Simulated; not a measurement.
The same molecule with X = Ti, Zr, Hf. PBE0-D4/def2-TZVP geometries, multiplicity 1. Each molecule was computed in one conformer, which needn't be the lowest.

Elements past krypton have def2 core potentials. Scalar relativity is left out up to krypton.

| X | molecule | mean X–F bond length / Å | mean X–N bond length / Å | HOMO–LUMO gap (PBE/def2-TZVPP) / eV | HOMO–LUMO gap (ωB97M-V/def2-TZVPP) / eV | LUMO energy (ωB97M-V/def2-TZVPP) / eV |
| --- | --- | --- | --- | --- | --- | --- |
| Ti | `C[NH][Ti]([F])([NH]C)[NH]C` | 1.796 | 1.881 | 3.51 | 10.09 | 1.24 |
| Zr | `C[NH][Zr]([F])([NH]C)[NH]C` | 1.941 | 2.036 | 4.23 | 9.71 | 0.98 |

Give the row for X = Hf, `C[NH][Hf]([F])([NH]C)[NH]C`. (An estimate is asked.)

The program gave:
| X | molecule | mean X–F bond length / Å | mean X–N bond length / Å | HOMO–LUMO gap (PBE/def2-TZVPP) / eV | HOMO–LUMO gap (ωB97M-V/def2-TZVPP) / eV | LUMO energy (ωB97M-V/def2-TZVPP) / eV |
| --- | --- | --- | --- | --- | --- | --- |
| Hf | `C[NH][Hf]([F])([NH]C)[NH]C` | 1.939 | 2.036 | 4.54 | 10.08 | 1.33 |

From Ti to Hf the mean X–F bond length isn't monotonic: highest at Zr, lowest at Ti; the mean X–N bond length isn't monotonic: highest at Zr, lowest at Ti; the HOMO–LUMO gap (PBE/def2-TZVPP) rises at each step, by 1.03 eV in all; the HOMO–LUMO gap (ωB97M-V/def2-TZVPP) isn't monotonic: highest at Ti, lowest at Zr; the LUMO energy (ωB97M-V/def2-TZVPP) isn't monotonic: highest at Hf, lowest at Zr.

Positive LUMOs are unbound, so they and the gaps depend on the basis.

Wall times of runs on species here (20 atoms): wB97M-V/def2-TZVPP single point (3 runs), 4.1 to 16 s each; PBE0-D4/def2-TZVPP single point (3 runs), 2.4 to 10 s each; B97M-V/def2-TZVPP single point (3 runs), 3.3 to 14 s each; PBE0-D4/def2-TZVP relaxation (3 runs), 14 s to 1.7 min each. They ran on one NVIDIA H100 GPU, with 4 to 5 threads of AMD EPYC 7R13. The hosts and some GPUs were shared, so the times are rough. The program was a development build.
